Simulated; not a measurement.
Nudged elastic band run: B9CN9O

The input (input.yaml):

```yaml
crystal:
  lattice:
    - [7.53, 0.0, 0.0]
    - [-3.765, 6.521171, 0.0]
    - [0.0, 0.0, 11.0]
  atoms:
    - { symbol: B, position: [0.00306465, 0.00701007, 0.07160225] }
    - { symbol: "N", position: [0.22525346, 0.11812052, 0.07153298] }
    - { symbol: B, position: [0.00302947, 0.34035556, 0.07173563] }
    - { symbol: "N", position: [0.22526465, 0.45144883, 0.071893] }
    - { symbol: B, position: [0.0030265, 0.67366898, 0.07164414] }
    - { symbol: "N", position: [0.22526175, 0.78479118, 0.07175436] }
    - { symbol: B, position: [0.33638858, 0.00705034, 0.07165809] }
    - { symbol: "N", position: [0.55859229, 0.11812247, 0.07158506] }
    - { symbol: B, position: [0.33645769, 0.34034797, 0.07165259] }
    - { symbol: "N", position: [0.55860895, 0.45146711, 0.07110657] }
    - { symbol: B, position: [0.33638064, 0.67368406, 0.07175632] }
    - { symbol: "N", position: [0.55859212, 0.78478756, 0.07168812] }
    - { symbol: B, position: [0.66967685, 0.00701811, 0.07168486] }
    - { symbol: "N", position: [0.8919281, 0.11812319, 0.07175297] }
    - { symbol: B, position: [0.6696555, 0.34035829, 0.071518] }
    - { symbol: "N", position: [0.89192461, 0.45145432, 0.0716475] }
    - { symbol: B, position: [0.6696724, 0.67360665, 0.07148666] }
    - { symbol: "N", position: [0.89192707, 0.78478771, 0.07157175] }
    - { symbol: C, position: [0.32792543, 0.34287966, 0.41493641] }
    - { symbol: O, position: [0.2258672, 0.34468072, 0.49033835] }
basis:
  ecutwfc: 420.0
kpoints:
  mp_grid: { grid: [2, 2, 1] }
hamiltonian:
  xc: pbe
scf:
  occupations: { method: fermi_dirac, width: 0.02 }
  lower_state_search: "off"
neb:
  images: 5
  f_tol: 0.03
  initial_path: idpp
  max_iterations: 80
  spring: 10.0
  final_atoms:
    - { symbol: B, position: [0.00302651, 0.00700233, 0.07164414] }
    - { symbol: "N", position: [0.22526176, 0.11812453, 0.07175436] }
    - { symbol: B, position: [0.00306466, 0.34034342, 0.07160225] }
    - { symbol: "N", position: [0.22525347, 0.45145387, 0.07153298] }
    - { symbol: B, position: [0.00302948, 0.67368891, 0.07173563] }
    - { symbol: "N", position: [0.22526466, 0.78478218, 0.071893] }
    - { symbol: B, position: [0.33638065, 0.00701741, 0.07175632] }
    - { symbol: "N", position: [0.55859213, 0.11812091, 0.07168812] }
    - { symbol: B, position: [0.33638859, 0.34038369, 0.07165809] }
    - { symbol: "N", position: [0.5585923, 0.45145582, 0.07158506] }
    - { symbol: B, position: [0.3364577, 0.67368132, 0.07165259] }
    - { symbol: "N", position: [0.55860896, 0.78480046, 0.07110657] }
    - { symbol: B, position: [0.66967241, 0.00694, 0.07148666] }
    - { symbol: "N", position: [0.89192708, 0.11812106, 0.07157175] }
    - { symbol: B, position: [0.66967686, 0.34035146, 0.07168486] }
    - { symbol: "N", position: [0.89192811, 0.45145654, 0.07175297] }
    - { symbol: B, position: [0.66965551, 0.67369164, 0.071518] }
    - { symbol: "N", position: [0.89192462, 0.78478767, 0.0716475] }
    - { symbol: C, position: [0.32792544, 0.67621301, 0.41493641] }
    - { symbol: O, position: [0.22586721, 0.67801407, 0.49033835] }
  order_check: true
```

Launched with:

```bash
$ dft run input.yaml --threads 1 --pin off --max-ram 3072MiB --backend cpu --events-out ev --progress --plain --runs-dir out
```

Output, in part (warnings, iteration lines):

```
NEB end point (image 0): max|allowed force component| = 1.752e-2 eV/Å (the criterion of neb.relax_end_points is 1.000e-2)
NEB end point (image 6): max|allowed force component| = 1.751e-2 eV/Å (the criterion of neb.relax_end_points is 1.000e-2)
NEB iter   1: max|band force component| = 8.030e0 eV/Å  barrier→ = 0.3206 eV  barrier← = 0.3206 eV  Δτ_max = 0.0594 Å  (49 SCF iters)
NEB iter   2: max|band force component| = 2.303e-1 eV/Å  barrier→ = 0.0005 eV  barrier← = 0.0005 eV  CI = image 3  Δτ_max = 0.0416 Å  (36 SCF iters)
NEB iter   3: max|band force component| = 6.526e-2 eV/Å  barrier→ = 0.0001 eV  barrier← = 0.0001 eV  CI = image 5  Δτ_max = 0.0920 Å  (30 SCF iters)
NEB iter   4: max|band force component| = 2.633e-2 eV/Å  barrier→ = -0.0000 eV  barrier← = -0.0000 eV  CI = image 5  CI's point: of a kind that is not told: the force calls were inconclusive, a negative curvature could not be distinguished from the path's own, the only one lies far off the path, or fixed occupations may fill a level only in part  Δτ_max = 0.0000 Å  (351 SCF iters)
```

The forces met the threshold. The highest image is an end point: on this band no image between the ends rises above it. Limits of this set-up: slab without dipole correction, no dispersion correction for a molecule that may bind weakly.

Final band:

```csv
image,path coordinate (Å),energy (eV)
0,0.00,0.000
1,0.57,0.000
2,1.13,0.000
3,1.70,0.000
4,2.26,0.000
5,2.83,0.000
6,3.40,0.000
```

The run took 2.3 min on 1 thread of AMD EPYC 9R45 96-Core Processor (Zen 5), with other jobs on the host, peak memory 1.1 GiB.
